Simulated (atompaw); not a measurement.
As: PAW (atompaw) pseudisation with PBEsol, non-relativistic reference atom.

atompaw 4.2.0.5 was run on this input:

```
As 33
GGA-PBESOL loggrid 1500 logderivrange -8 5 326
4 4 3 0 0 0
4 1 0
0 0 0
c
c
c
v
c
c
v
v
2
1.95 1.45 1.30 1.25
y
-1.4
n
y
1.2
n
y
-4.75
n
custom rrkj gramschmidtortho besselshape
3 -0.5 troulliermartins
1.95
1.95
1.85
1.95
1.20
1.20
PWSCFOUT
UPFDX 0.0125d0 UPFXMIN -7.d0 UPFZMESH 33.d0
END
```

Command:

```bash
atompaw < As.input > As.log
```

Output (summary file):

```
Completed calculations for As (AE)

 Exchange-correlation type: GGA, Perdew-Burke-Ernzerhof modified (PBEsol)

 Radial integration grid is logarithmic
 r0 =   2.5579037E-04 h =   8.4410822E-03   n =      1500 rmax =   8.0000000E+01

 Non-relativistic calculation

 AEatom converged in  28 iterations
   nz     =  33.00
   delta  =       4.984462056050E-17

 All Electron Orbital energies:
  n  l      occupancy      energy
  1  0      2.0000000E+00 -8.5005211E+02
  2  0      2.0000000E+00 -1.0880935E+02
  3  0      2.0000000E+00 -1.6014214E+01
  4  0      2.0000000E+00 -3.2178965E+00
  2  1      6.0000000E+00 -9.7602065E+01
  3  1      6.0000000E+00 -1.2229879E+01
  4  1      0.0000000E+00 -2.4122257E+00
  3  2      1.0000000E+01 -5.5804285E+00

 Total energy
   Total                    :    -4463.80095175703627

 ---
 Completed calculations for As (SC)

 Exchange-correlation type: GGA, Perdew-Burke-Ernzerhof modified (PBEsol)

 Radial integration grid is logarithmic
 r0 =   2.5579037E-04 h =   8.4410822E-03   n =      1500 rmax =   8.0000000E+01

 Non-relativistic calculation

 SCatom converged in   2 iterations
   nz     =  33.00
   delta  =       9.691459543317E-19

 Valence Electron Orbital energies:
  n  l      occupancy      energy
   4  0      2.0000000E+00 -3.2178965E+00
   4  1      0.0000000E+00 -2.4122257E+00
   3  2      1.0000000E+01 -5.5804285E+00

 Total energy
   Total                    :    -4463.80095175941369
   Valence                  :     -348.02485772473602

 PAW parameters:
       lmax =            2
         rc =    1.9499866293751995
        irc =         1060
   rc_shape =    1.4511256307929303
    rc_vloc =    1.3002870399511302
    rc_core =    1.2571081397432471
   Vloc: Norm-conserving Troullier-Martins with l= 3;e=  -5.0000E-01
   Projector type: RRKJ pseudization + Gram-Schmidt ortho.
   Bessel compensation charge shape zeroed at   1.4511E+00

 Number of basis functions     6
 No.   n  nodes  l      Energy         Cp coeff         Occ
  1    4    3    0   -0.3217896E+01  0.1000000E+01  0.2000000E+01
  2  999    4    0   -0.1400000E+01  0.5895074E-02  0.0000000E+00
  3    4    2    1   -0.2412226E+01  0.1000000E+01  0.0000000E+00
  4  999    3    1    0.1200000E+01  0.3430875E-01  0.0000000E+00
  5    3    0    2   -0.5580428E+01  0.1000000E+01  0.1000000E+02
  6  999    1    2   -0.4750000E+01  0.2980466E-01  0.0000000E+00

 Eigenvalues of overlap operator (in the basis of projectors):
    1        2.71303823E-03
    2        5.36625025E-03
    3        4.32006907E-01
    4        2.35495585E+00
    5        5.67239371E+00
    6        3.08082699E+01

 Orbital leakage outside PAW augmentation regions
   orb  is_core?  %out_of_sphere
   1 0    T          -0.00
   2 0    T          -0.00
   3 0    T           0.01
   4 0    F          34.36
   2 1    T          -0.00
   3 1    T           0.03
   4 1    F          49.64
   3 2    F           0.48

 Summary of PAW energies
   Total valence energy     :   -348.02485715752738
   Smooth energy            :     74.04118143931147
   One center               :   -422.06603859683884
   Smooth kinetic           :     59.21496719698020
   Vloc energy              :    -14.45793671672252
   Smooth exch-corr         :    -11.99277993737662
   One-center xc            :   -148.32115899169821
```

Note: ghost state, extra bound levels that the all-electron valence spectrum of the same l lacks: s at -155.6 eV. A true bound ghost makes a file unfit for plane-wave use.

The run took about 0.61 s on one core of a shared server CPU.
